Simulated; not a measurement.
Gas-phase electronic energies from the program, PBE0-D4/def2-TZVP geometries. CCSD(T)/CBS adds triple-zeta CCSD(T) − MP2 to the extrapolated MP2 energy (def2 sets, frozen cores). This one scheme is used for every species. DFT in def2-TZVPP. One conformer a species, not always the lowest.

Consider the ligand exchange at the Si–S bond: `C[Si](O)(S)Cl` + NH₃ → `C[Si](N)(O)Cl` + H₂S.

CCSD(T)/CBS gives -1.1 kJ/mol.

Question: Another level gave -6.8 kJ/mol. Which?
A. HF/def2-TZVPP
B. PBE/def2-TZVPP
C. CCSD/def2-TZVPP
D. MP2/def2-TZVPP

Answer: C. CCSD/def2-TZVPP -6.8, MP2/def2-TZVPP 0.5, HF/def2-TZVPP -15.4, PBE 5.6 kJ/mol.

Largest T1 diagnostic among the species: 0.010.

From PBE to PBE0 (25 % exact exchange), in def2-TZVPP and without D4, ΔE moves by −3.5 kJ/mol. The D4 term adds +3.5 kJ/mol with B3LYP and +1.9 kJ/mol with PBE0; it sums over pairs of atoms, weighted by their polarisabilities, and B3LYP, whose exchange is more repulsive, gets the larger term. In def2-TZVPP, CCSD(T) changes the Hartree–Fock value by +11.7 kJ/mol (the triples alone add +3.1 kJ/mol) and MP2 changes it by +15.9 kJ/mol.

B3LYP here is the variant with VWN-RPA as its local correlation; programs differ in this.

CCSD(T)/CBS has its own doubt, a few kJ/mol and more with outer-core shells, so smaller differences from it don't rank the levels.

Wall-clock times of runs on species here (3 to 11 atoms): PBE0-D4/def2-TZVPP single point (4 runs), 0.25 to 3.6 s each; CCSD(T)/def2-TZVPP single point (4 runs), 0.3 s to 3.1 min each. They ran on 2 to 4 threads of various AMD EPYC and Arm Neoverse processors (where recorded). Some hosts were shared with other jobs. The program was a development build.
